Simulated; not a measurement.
Results of a calculation; reference values are marked as such.
Isoelectronic series with 24 electrons, each ion in its NIST ground configuration. Level of theory: scalar-relativistic Kohn-Sham, LDA (Slater exchange, Perdew-Wang correlation), spin-unpolarised, spherical densities, finite nucleus; Fermi nuclear charge, rms radius of each element as measured or else 0.836 A^(1/3) + 0.57 fm (a radial shooting solver on a logarithmic mesh with Libxc functionals). Total energies (hartree) and mean radii <r> (bohr) (* marks an orbital that is empty in some or all of the ions):

ion,configuration,E (hartree),3d,4s*,3p,3s
Cr,[Ar] 3d5 4s1,-1048.47850,1.511,3.395,0.9672,0.9036
Cu5+,[Ar] 3d6,-1644.43649,0.7628,1.765,0.7147,0.6930
Se10+,[Ar] 3d6,-2386.84262,0.5382,1.238,0.5531,0.5496
Ru20+,[Ar] 3d6,-4319.14250,0.3480,0.7902,0.3793,0.3845
In25+,[Ar] 3d6,-5515.83692,0.2968,0.6699,0.3274,0.3330
Xe30+,[Ar] 3d6,-6872.04406,0.2588,0.5808,0.2876,0.2930
Pr35+,[Ar] 3d6,-8393.1806,0.2295,0.5118,0.2562,0.2609
Gd40+,[Ar] 3d6,-10085.5794,0.2061,0.4567,0.2306,0.2345
Tm45+,[Ar] 3d6,-11956.8455,0.1870,0.4114,0.2095,0.2124
W50+,[Ar] 3d6,-14015.7835,0.1711,0.3735,0.1916,0.1935
Au55+,[Ar] 3d6,-16273.0254,0.1576,0.3411,0.1764,0.1771
Po60+,[Ar] 3d6,-18741.0337,0.1460,0.3131,0.1631,0.1627
Ac65+,[Ar] 3d6,-21435.0311,0.1359,0.2885,0.1516,0.1499
Pu70+,[Ar] 3d6,-24372.7673,0.1271,0.2666,0.1413,0.1385
Es75+,[Ar] 3d6,-27578.9640,0.1193,0.2470,0.1322,0.1281
Rf80+,[Ar] 3d6,-31079.5132,0.1123,0.2292,0.1240,0.1185
Mt85+,[Ar] 3d6,-34911.3748,0.1060,0.2129,0.1166,0.1097

3d drops below 4s between Cr and Cu5+.

Time and hardware: 17 timed runs behind this took 0.07 to 0.15 s of wall time each (median 0.09 s), on one thread (processor not recorded).
